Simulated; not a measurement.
Calculated with an electronic-structure code (gas phase, PBE0-D4/def2-TZVP geometries, no zero-point term in ΔE). CCSD(T)/CBS is the MP2 limit (def2-TZVPP, def2-QZVPP) plus CCSD(T) − MP2 in def2-TZVPP, frozen cores. This one scheme is used for every species. Functionals use def2-TZVPP. B3LYP here is the variant with VWN-RPA as its local correlation; programs differ in this. def2 core potentials past Kr. For In outer-core shells are correlated without core-valence functions, which leaves a few kJ/mol of doubt a bond. One conformer a species, not always the lowest.

Reaction (ligand exchange at the In–C bond): `C[CH2][In]([OH])[OH]` + CH₃OH → `C[O][In]([OH])[OH]` + ethane

Q: Is it downhill or uphill in electronic energy at CCSD(T)/CBS, and by how much? (An estimate is asked.)

A: the program gave: Downhill: ΔE = -33.0 kJ/mol.

Q: What do these levels give: r2SCAN-D4, B2PLYP, B3LYP, CCSD/def2-TZVPP, MP2/def2-QZVPP, CCSD/CBS(def2)? (An estimate is asked.)

A: the program gave: r2SCAN-D4 -36.9, B2PLYP -38.3, B3LYP -37.0, CCSD/def2-TZVPP -33.3, MP2/def2-QZVPP -31.0, CCSD/CBS(def2) -32.8 kJ/mol.

Largest T1 diagnostic among the species: 0.017.

In def2-TZVPP, CCSD(T) changes the Hartree–Fock value by +13.0 kJ/mol (the triples alone add −0.2 kJ/mol) and MP2 changes it by +15.5 kJ/mol.

Wall times of runs on species here (6 to 12 atoms): PBE0-D4/def2-TZVPP single point (4 runs), 0.65 to 4 s each on 2 to 4 threads; CCSD(T)/def2-QZVPP single point (2 runs), 87 s to 4.8 min each on 2 threads. They ran on AMD EPYC 7R13 or Arm Neoverse V1 (where recorded). Some hosts were shared, and the program was a development build.
